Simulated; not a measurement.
Calculated with an electronic-structure code (gas phase, PBE0-D4/def2-TZVP geometries, no zero-point term in ΔE). CCSD(T)/CBS adds triple-zeta CCSD(T) − MP2 to the extrapolated MP2 energy (def2 sets, frozen cores). This one scheme is used for every species, atoms too. For atomizations the MP2-based limit and the directly extrapolated one differ by several kJ/mol either way, and by 10 to 25 for some Ge, Se and Sn compounds, so smaller differences from it don't rank the levels. DFT in def2-TZVPP. HSE06 is defined as in plane-wave codes. Open shells (•) are unrestricted, without spin–orbit coupling. Spin–orbit coupling would lower the free atoms: a little for C, Cl; clearly for Ge. For Ge outer-core shells are correlated without core-valence functions, so the limit isn't a true one: a few kJ/mol of doubt a bond, and 10 to 20 or more in all where bonds break to atoms. Scalar relativity is left out up to krypton.

Reaction (atomization): `N#[C][GeH]([Cl])[Cl]` → C• + 2 Cl• + Ge• + H• + N•

What is ΔE at CCSD(T)/CBS? (Best estimate.)

Computed: +2162.1 kJ/mol.

What do these levels give: r2SCAN0-D4, CAM-B3LYP-D4, ωB97M-V, PBE-QIDH, PBE, r2SCAN, HSE06, CAM-B3LYP, CCSD(T)/def2-SVP, HF/def2-QZVPP, SCS-MP2/def2-QZVPP, CCSD/CBS(def2)? (An estimate is asked.)

The calculation gave: r2SCAN0-D4 2096.7, CAM-B3LYP-D4 2141.2, ωB97M-V 2166.8, PBE-QIDH 2156.1, PBE 2222.3, r2SCAN 2159.8, HSE06 2153.2, CAM-B3LYP 2124.6, CCSD(T)/def2-SVP 1998.9, HF/def2-QZVPP 1429.4, SCS-MP2/def2-QZVPP 2203.6, CCSD/CBS(def2) 2099.0 kJ/mol.

Largest T1 diagnostic among the species: 0.011.

From BLYP to BHLYP (50 % exact exchange), in def2-TZVPP and without D4, ΔE moves by −105.5 kJ/mol: exact exchange takes away binding that semilocal exchange gives to molecules. In def2-TZVPP, CCSD(T) changes the Hartree–Fock value by +671.5 kJ/mol (the triples alone add +63.1 kJ/mol) and MP2 changes it by +768.5 kJ/mol; breaking electron pairs costs correlation energy, which Hartree–Fock lacks. Leaving LDA and LC-ωPBE aside and taking each functional with its dispersion term where it has one, the values, not all of them listed here, spread over 199.9 kJ/mol, from BHLYP-D4 to PBE-D4. LDA lies +304.9 kJ/mol from PBE without D4, its usual overbinding.

Wall times of runs on species here (6 atoms): PBE-D4/def2-TZVPP single point, 0.75 s; PBE0-D4/def2-TZVPP single point, 1.1 s; B3LYP-D4/def2-TZVPP single point, 1.6 s; B97M-V/def2-TZVPP single point, 1.9 s; MP2/def2-QZVPP single point, 6 s; PBE0-D4/def2-TZVP vibrational analysis, 34 s. They ran on 4 threads of AMD EPYC 9R45. The hosts were shared with other jobs. The program was a development build.
